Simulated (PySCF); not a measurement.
Trends in electronic spectra. The calculation used TDDFT CAM-B3LYP/def2-SVPD, vertical, gas phase, core orbitals frozen in the response (PySCF 2.14.0, density-fitted response routines). Geometries: PBE0-D3(BJ)/def2-SVP; one conformer of each isolated species. Triplets are in the Tamm–Dancoff approximation. Atoms past krypton carry core potentials; spin–orbit coupling is left out.

Question: Rank by computed lowest singlet excitation energy, lowest first.
A. `ClC1=CSN=C1`
B. `B`
C. `[CH2]1[GeH2][CH2]CCC1`
D. `O=C=C(F)F`
E. `COC(C)(C)CC(F)F`
F. `C[O][GeH2][GeH2][GeH3]`
G. `[NH3]->[Ru](=[O])(=[O])(=[O])=[O]`
H. `[H][Sn]([CH3])([CH3])[NH]C(C)C`

Answer: D (2.15 eV), G (2.80 eV), A (5.40 eV), H (5.66 eV), B (5.80 eV), F (5.97 eV), C (7.27 eV), E (7.39 eV).

| SMILES | S1 (eV) | LUMO (eV) | first f ≥ 0.01 (nm) | HOMO (eV) | gap (eV) | α (au) | S1 mainly |
| --- | --- | --- | --- | --- | --- | --- | --- |
| O=C=C(F)F | 2.15 | -1.51 | 206 | -8.54 | 7.02 | 29.0 | H→L (100%) |
| [NH3]->[Ru](=[O])(=[O])(=[O])=[O] | 2.80 | -3.58 | – | -10.13 | 6.56 | 64.0 | H→L/L+1 (≥84%) |
| Clc1cnsc1 | 5.40 | -0.34 | 230 | -8.73 | 8.40 | 70.8 | H→L (93%) |
| [H][Sn]([CH3])([CH3])[NH]C(C)C | 5.66 | 0.95 | 219 | -7.58 | 8.53 | 111.1 | H→L+1 (40%) |
| [H]B([H])[H] | 5.80 | -0.81 | 129 | -11.41 | 10.59 | 17.9 | H-1/H→L (99%) |
| C[O][GeH2][GeH2][GeH3] | 5.97 | 0.37 | 208 | -8.66 | 9.03 | 117.6 | H→L (55%) |
| C1C[CH2][GeH2][CH2]C1 | 7.27 | 1.21 | 164 | -8.85 | 10.06 | 87.7 | H→L (90%) |
| COC(C)(C)CC(F)F | 7.39 | 1.14 | 154 | -9.13 | 10.28 | 79.4 | H→L (88%) |

H and L stand for HOMO and LUMO; a dash means that no computed state gives the value. A slash joins orbitals within 0.01 eV of each other, whose weights are summed (≥ marks a lower bound).

- `O=C=C(F)F`: Löwdin shares by element: HOMO carbon 54%, oxygen 23%, fluorine 12% or more; LUMO carbon 53%, oxygen 34%, fluorine 7% or more.
- `[NH3]->[Ru](=[O])(=[O])(=[O])=[O]`: for S1 the Löwdin share of ruthenium is at most 13% in HOMO and 45% in LUMO.
- `Clc1cnsc1`: Löwdin shares by element: HOMO carbon 31% or more, sulfur 27%, chlorine 24% (atoms not listed hold the other 18%); LUMO carbon 36% or more, sulfur 22%, nitrogen 22% (atoms not listed hold the other 20%).
- `[H][Sn]([CH3])([CH3])[NH]C(C)C`: Löwdin shares by element: HOMO nitrogen 58%, carbon 16% or more, tin 7% (atoms not listed hold the other 18%); LUMO tin 42%, hydrogen 13% or more, carbon 10% or more (atoms not listed hold the other 35%).
- `[H]B([H])[H]`: Löwdin shares by element: HOMO (one of a set within 0.03 eV) hydrogen 51%, boron 49%; LUMO boron 64%, hydrogen 36%.
- `C[O][GeH2][GeH2][GeH3]`: Löwdin shares by element: HOMO germanium 47%, oxygen 29% (atoms not listed hold the other 24%); LUMO germanium 57%, hydrogen 10% or more (atoms not listed hold the other 33%).
- `C1C[CH2][GeH2][CH2]C1`: Löwdin shares by element: HOMO carbon 48% or more, germanium 18% (atoms not listed hold the other 33%); LUMO germanium 32%, carbon 10% or more, hydrogen 7% or more (atoms not listed hold the other 52%).
- `COC(C)(C)CC(F)F`: Löwdin shares by element: HOMO oxygen 55%, carbon 24% or more (atoms not listed hold the other 21%); LUMO carbon 37% or more, hydrogen 6% or more (atoms not listed hold the other 57%).

Cost: 8 timed runs behind this (TDDFT CAM-B3LYP/def2-SVPD; inputs of 4 to 22 atoms) needed 2.8 s to 5.9 min of wall time each (median 87 s), on one thread of Arm Neoverse V1 or Intel Xeon Platinum 8375C (where recorded). Some hosts were shared, so the times are rough.
